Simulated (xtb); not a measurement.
xtb input (GFN2-xTB):

```bash
xtb mol.xyz --gfn 2 --sp --chrg 0 --uhf 2
```
mol.xyz:
```
2

Ag    -0.00000000    -0.00000000    -0.67107165
Cl     0.00000000     0.00000000     1.85531575
```

Output:

```
-----------------------------------------------------------
     |                   =====================                   |
     |                           x T B                           |
     |                   =====================                   |
     |                         S. Grimme                         |
     |          Mulliken Center for Theoretical Chemistry        |
     |                    University of Bonn                     |
      -----------------------------------------------------------

   xtb is free software: you can redistribute it and/or modify it under
   the terms of the GNU Lesser General Public License as published by
   the Free Software Foundation, either version 3 of the License, or
   (at your option) any later version.

   xtb is distributed in the hope that it will be useful,
   but WITHOUT ANY WARRANTY; without even the implied warranty of
   MERCHANTABILITY or FITNESS FOR A PARTICULAR PURPOSE.  See the
   GNU Lesser General Public License for more details.

   Cite this work as:
   * C. Bannwarth, E. Caldeweyher, S. Ehlert, A. Hansen, P. Pracht,
     J. Seibert, S. Spicher, S. Grimme, WIREs Comput. Mol. Sci., 2020, 11,
     e01493. DOI: 10.1002/wcms.1493

   for GFN2-xTB:
   * C. Bannwarth, S. Ehlert and S. Grimme., J. Chem. Theory Comput., 2019,
     15, 1652-1671. DOI: 10.1021/acs.jctc.8b01176
   for GFN1-xTB:
   * S. Grimme, C. Bannwarth, P. Shushkov, J. Chem. Theory Comput., 2017,
     13, 1989-2009. DOI: 10.1021/acs.jctc.7b00118
   for GFN0-xTB:
   * P. Pracht, E. Caldeweyher, S. Ehlert, S. Grimme, ChemRxiv, 2019, preprint.
     DOI: 10.26434/chemrxiv.8326202.v1
   for GFN-FF:
   * S. Spicher and S. Grimme, Angew. Chem. Int. Ed., 2020, 59, 15665-15673.
     DOI: 10.1002/anie.202004239

   for ALPB and GBSA implicit solvation:
   * S. Ehlert, M. Stahn, S. Spicher, S. Grimme, J. Chem. Theory Comput.,
     2021, 17, 4250-4261. DOI: 10.1021/acs.jctc.1c00471

   for ddCOSMO and CPCM-X implicit solvation:
   * M. Stahn, S. Ehlert, S. Grimme, J. Phys. Chem. A,
     2023, XX, XXXX-XXXX. DOI: 10.1021/acs.jpca.3c04382

   for DFT-D4:
   * E. Caldeweyher, C. Bannwarth and S. Grimme, J. Chem. Phys., 2017,
     147, 034112. DOI: 10.1063/1.4993215
   * E. Caldeweyher, S. Ehlert, A. Hansen, H. Neugebauer, S. Spicher,
     C. Bannwarth and S. Grimme, J. Chem. Phys., 2019, 150, 154122.
     DOI: 10.1063/1.5090222
   * E. Caldeweyher, J.-M. Mewes, S. Ehlert and S. Grimme, Phys. Chem. Chem. Phys.
     2020, 22, 8499-8512. DOI: 10.1039/D0CP00502A

   for sTDA-xTB:
   * S. Grimme and C. Bannwarth, J. Chem. Phys., 2016, 145, 054103.
     DOI: 10.1063/1.4959605

   in the mass-spec context:
   * V. Asgeirsson, C. Bauer and S. Grimme, Chem. Sci., 2017, 8, 4879.
[...]
        14                          0.0155130               0.4221
        15                          0.0158587               0.4315
       ...                                ...                  ...
        18                          0.0954013               2.5960
      -------------------------------------------------------------
                  HL-Gap            0.1700523 Eh            4.6274 eV
             Fermi-level           -0.3463657 Eh           -9.4251 eV

 transition dipole moment (au) for excitation:           9          10
     X       Y       Z
   0.0000   0.0000  -0.7070  total (au/Debye):    0.707   1.797
 dE (eV)             :    2.697
 oscillator strength :  0.46703E-01

 SCC (total)                   0 d,  0 h,  0 min,  0.008 sec
 SCC setup                      ...        0 min,  0.000 sec (  1.588%)
 Dispersion                     ...        0 min,  0.000 sec (  0.433%)
 classical contributions        ...        0 min,  0.000 sec (  0.233%)
 integral evaluation            ...        0 min,  0.001 sec ( 11.993%)
 iterations                     ...        0 min,  0.005 sec ( 56.705%)
 molecular gradient             ...        0 min,  0.001 sec ( 12.198%)
 printout                       ...        0 min,  0.001 sec ( 16.545%)

         :::::::::::::::::::::::::::::::::::::::::::::::::::::
         ::                     SUMMARY                     ::
         :::::::::::::::::::::::::::::::::::::::::::::::::::::
         :: total energy              -8.344105558463 Eh    ::
         :: gradient norm              0.002988835080 Eh/a0 ::
         :: HOMO-LUMO gap              4.627358737897 eV    ::
         ::.................................................::
         :: SCC energy                -8.344592012326 Eh    ::
         :: -> isotropic ES            0.015103268530 Eh    ::
         :: -> anisotropic ES         -0.001240454647 Eh    ::
         :: -> anisotropic XC         -0.004383012218 Eh    ::
         :: -> dispersion             -0.000865688444 Eh    ::
         :: repulsion energy           0.000486453863 Eh    ::
         :: add. restraining           0.000000000000 Eh    ::
         :: total charge              -0.000000000000 e     ::
         :::::::::::::::::::::::::::::::::::::::::::::::::::::

           -------------------------------------------------
          |                Property Printout                |
           -------------------------------------------------

    * Orbital Energies and Occupations

         #    Occupation            Energy/Eh            Energy/eV
      -------------------------------------------------------------
         1        2.0000           -1.0628652             -28.9220
Note: The following floating-point exceptions are signalling: IEEE_UNDERFLOW_FLAG IEEE_DENORMAL
normal termination of xtb
         2        2.0000           -0.4702393             -12.7959
         3        2.0000           -0.4494069             -12.2290
         4        2.0000           -0.4494069             -12.2290
         5        1.9992           -0.4450804             -12.1113
         6        1.9992           -0.4450804             -12.1113
         7        1.7087           -0.4391120             -11.9488
         8        1.7087           -0.4391120             -11.9488
         9        1.5841           -0.4385901             -11.9346
        10        1.0000           -0.3394903              -9.2380 (HOMO)
        11                         -0.1694380              -4.6106 (LUMO)
        12                         -0.1694380              -4.6106
        13                          0.0155130               0.4221
        14                          0.0155130               0.4221
        15                          0.0158587               0.4315
        16                          0.0164131               0.4466
        17                          0.0164131               0.4466
        18                          0.0954013               2.5960
      -------------------------------------------------------------
                  HL-Gap            0.1700523 Eh            4.6274 eV
             Fermi-level           -0.3463657 Eh           -9.4251 eV

     #   Z          covCN         q      C6AA      α(0)
     1  47 Ag       0.720     0.187   260.808    34.026
     2  17 Cl       0.720    -0.187   104.728    15.653

 Mol. C6AA /au·bohr⁶  :        687.341221
 Mol. C8AA /au·bohr⁸  :      47142.155278
 Mol. α(0) /au        :         49.678529

Wiberg/Mayer (AO) data.
largest (>0.10) Wiberg bond orders for each atom

 ---------------------------------------------------------------------------
     #   Z sym  total        # sym  WBO       # sym  WBO       # sym  WBO
 ---------------------------------------------------------------------------
     1  47 Ag   0.727 --     2 Cl   0.727
     2  17 Cl   0.727 --     1 Ag   0.727
 ---------------------------------------------------------------------------

Topologies differ in total number of bonds
Writing topology from bond orders to xtbtopo.mol

molecular dipole:
                 x           y           z       tot (Debye)
 q only:        0.000       0.000      -0.894
   full:        0.000      -0.000      -0.137       0.347
molecular quadrupole (traceless):
                xx          xy          yy          xz          yz          zz
 q only:        1.000       0.000       1.000       0.000       0.000      -2.001
  q+dip:        1.274       0.000       1.274      -0.000       0.000      -2.548
   full:        2.119      -0.000       2.119      -0.000       0.000      -4.239

           -------------------------------------------------
          | TOTAL ENERGY               -8.344105558463 Eh   |
          | GRADIENT NORM               0.002988835080 Eh/α |
          | HOMO-LUMO GAP               4.627358737897 eV   |
           -------------------------------------------------

------------------------------------------------------------------------
------------------------------------------------------------------------
 total:
 SCF:
```
